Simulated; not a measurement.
Starting geometry of a relaxation: C2H7OSi (intended: SMILES C[SiH](C)[O]), every atom displaced at random, sigma 0.20 A.

```xyz
11

C     -1.2840    -0.5945     0.4406
Si    -0.3016     1.1176    -0.5005
C      1.4370    -0.3852    -0.2106
O     -0.2317     1.9809     0.9287
H     -1.0044    -1.2829    -0.2820
H     -1.4576    -1.0921     1.1419
H     -2.5378    -0.3893     0.1330
H      0.1207     1.6625    -1.8782
H      1.2716    -0.6890     1.4944
H      2.4875     0.4798    -0.2902
H      1.5003    -0.8076    -0.9769
```
Charge 0, spin multiplicity 2.

**Question.** Where does a relaxation with PBE/def2-TZVP, unrestricted as run take it?

**Answer.** After 13 energy evaluations the energy has fallen by 9.61 eV and the intended bonds are there. Against the start: Newly counted as bonds: C1–H7 (1.31 → 1.10 Å), Si2–C3 (2.32 → 1.88 Å), C3–H9 (1.74 → 1.10 Å), C3–H10 (1.36 → 1.10 Å). The end point (C1): minimum.

Final geometry:
```xyz
11

C     -1.4980    -0.5029     0.1801
Si    -0.0627     0.7137    -0.2002
C      1.6013    -0.1369    -0.0187
O     -0.3830     1.8732     0.9187
H     -1.3902    -1.3205    -0.5498
H     -1.4041    -0.8890     1.2017
H     -2.4650    -0.0050     0.0496
H     -0.2365     1.1948    -1.6147
H      1.7179    -0.5769     0.9815
H      2.4168     0.5837    -0.1763
H      1.7034    -0.9337    -0.7716
```

Another start of this set ends 0.52 eV lower at this level ([CH2][Si@@H](C)O; C1). At the end point <S²> = 0.75. Bonds are judged by distance (1.2 times the sum of covalent radii, 1.32 for bridging hydrogen, 1.5 where pieces are held stiffly; atoms across a flat four-ring of two O, N, S or halogen bridges, and doubly bridged s-block atoms, are not joined).
